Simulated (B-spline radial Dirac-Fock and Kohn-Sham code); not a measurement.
2p1/2 emission of Mt⁷⁺

System: the Mt⁷⁺ ion, configuration [Rn] 5f14 6d2 (predicted ground configuration).

Input file task.json (cfg lists n, l and occupation; rrms is the nuclear radius in fm):

```json
{"items": [{
  "Z": 109,
  "q": 7,
  "cfg": [[1, 0, 2], [2, 0, 2], [2, 1, 6], [3, 0, 2], [3, 1, 6], [3, 2, 10], [4, 0, 2], [4, 1, 6], [4, 2, 10], [4, 3, 14], [5, 0, 2], [5, 1, 6], [5, 2, 10], [5, 3, 14], [6, 0, 2], [6, 1, 6], [6, 2, 2]],
  "A": 277,
  "rrms": 6.0196,
  "do": ["binding", "quiet", "decay"],
  "holes": ["K", "L1", "L2", "L3", "M1", "M2", "M3", "M4", "M5", "N1", "N2", "N3", "N4", "N5", "N6", "N7"]
}]}
```

Run with: `python xray_run.py task.json out`

Model: independent-particle rates on relativistic LDA orbitals of the hole state (multipoles up to L = 3, Coulomb Auger matrix elements, transition energies from Dirac-Fock). Program: a radial atomic solver.

| line | multipole | energy (eV) | width (meV) | share (%) |
| --- | --- | --- | --- | --- |
| L2-L3 | M1 | 9174.6 | 4.10 | 0.0415 |
| Lη (L2-M1) | E1 | 25119.3 | 219 | 2.22 |
| L2-M3 | E2 | 27836.9 | 15.0 | 0.152 |
| Lβ1 (L2-M4) | E1 | 28593.9 | 7170 | 72.7 |
| L2-M5 | M2 | 28982.8 | 2.33 | 0.0236 |
| Lγ5 (L2-N1) | E1 | 31980.2 | 63.6 | 0.645 |
| L2-N3 | E2 | 32848.5 | 5.13 | 0.0520 |
| Lγ1 (L2-N4) | E1 | 33217.0 | 1860 | 18.9 |
| L2-N6 | E2 | 33807.0 | 16.9 | 0.171 |
| L2-O1 | E1 | 34017.2 | 18.9 | 0.192 |
| Lγ6 (L2-O4) | E1 | 34450.9 | 459 | 4.66 |
| L2-P1 | E1 | 34596.6 | 4.53 | 0.0460 |
| L2-O6 | E2 | 34659.5 | 3.63 | 0.0368 |
| L2-P4 | E1 | 34718.2 | 14.8 | 0.150 |

The listed lines hold 100.0 % of the radiative rate. The radiative width is 9.86 eV in the length form and 10.2 eV in the velocity form; the two differ because the transition energies are not eigenvalue differences of the potential that gave the orbitals.

Values without a named source are computed, but for edge energies of neutral atoms, which are taken from tables.
